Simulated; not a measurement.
Pd24+, 22 electrons, occupied as [Ar] 3d4 (the NIST ground configuration).

Method: Dirac Kohn-Sham, PBE, spin-unpolarised, spherical densities, finite nucleus; open shells are shared between the two j in proportion to 2j + 1; Fermi nuclear charge, rms radius 4.5318 fm; computed with a radial shooting solver on a logarithmic mesh with Libxc functionals.

Energy parts (eV):
| part | energy |
|---|---|
| total | -127989.210 |
| kinetic | 134097.070 |
| electron-nucleus | -288232.651 |
| Hartree | 29184.091 |
| exchange-correlation | -3037.720 |

Orbitals (lengths in bohr, moments of r in powers of bohr; r(max) is where P^2 peaks; r(90%) holds 90 % of the orbital's charge):
\begin{tabular}{lrrrr}
orbital & occ. & eigenvalue (eV) & r(max) & r(90%) \\ \hline
1s1/2 & 2 & -25124.11 & 0.02065 & 0.0571 \\
2s1/2 & 2 & -4483.275 & 0.1167 & 0.212 \\
2p1/2 & 2 & -4233.747 & 0.09035 & 0.191 \\
2p3/2 & 4 & -4073.024 & 0.09448 & 0.197 \\
3s1/2 & 2 & -1466.571 & 0.3292 & 0.519 \\
3p1/2 & 2 & -1371.736 & 0.3138 & 0.512 \\
3p3/2 & 4 & -1338.365 & 0.3222 & 0.523 \\
3d3/2 & 1.6 & -1182.280 & 0.2599 & 0.487 \\
3d5/2 & 2.4 & -1175.025 & 0.2623 & 0.490 \\
4s1/2 & 0 & -704.3730 & 0.7027 & 1.00 \\
4p1/2 & 0 & -666.3473 & 0.7036 & 1.01 \\
4p3/2 & 0 & -655.5025 & 0.7166 & 1.03 \\
\end{tabular}

The highest occupied level is 3d5/2 at -1175.0 eV. Summed over all electrons, <r^2> = 1.750 bohr^2, which gives a Langevin (diamagnetic) susceptibility term of -1.39 x 10^-6 cm^3/mol.

The run behind this took 0.09 s (wall time) on one thread (processor not recorded).
